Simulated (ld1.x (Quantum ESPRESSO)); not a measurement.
**Pseudopotential generation for niobium: TM, PBEsol, scalar-relativistic.**

| Item | Value |
| --- | --- |
| Element | niobium (Nb) |
| Generator | ld1.x (Quantum ESPRESSO) 7.5 |
| Type | norm-conserving Troullier–Martins (Kleinman–Bylander form) |
| Functional | PBEsol |
| Relativity | scalar-relativistic |
| Frozen core | [Ar] 3d10 |
| Valence charge | 13 |
| Reference configuration | 4s2 4p6 4d4 5s1 5p0 |
| Partial waves | 4s (bound): rc 2.00 bohr; 4p (bound): rc 1.65 bohr; 4d (bound): rc 2.30 bohr |
| Local potential | the d channel |
| Core correction | none |

Occupied shells without a wave of their own: 5s. They enter only through the test configuration that unscreens the potential.

Q: Estimate the cutoffs (Ry, on a coarse ladder) from which the occupation-weighted sum of valence levels, in a spherical-Bessel basis at the reference potential, stays within 10 and 1 mRy of its value at 400 Ry.

A: 45 Ry and 70 Ry.

Q: What does a ghost test show?

A: No extra level below or beside the all-electron valence levels (s, p, d, f tested).

Q: Tests: 4s2 4p6 4d4 5s0 5p0; 4s2 4p6 4d3 5s0 5p0; 4s2 4p6 4d2 5s0 5p0; 4s2 4p6 4d3 5s1 5p0; 4s2 4p6 4d4.5 5s0.5 5p0; 4s2 4p6 4d3 5s2 5p0; 4s2 4p6 4d1 5s0 5p0. Which has the largest error in its energy relative to the reference configuration, and how large is it?

A: 4s2 4p6 4d1 5s0 5p0, with -1826 meV (all-electron minus pseudo) on +82.25 eV.

The run behind this needed 3.7 s of wall time on one thread (processor not recorded).
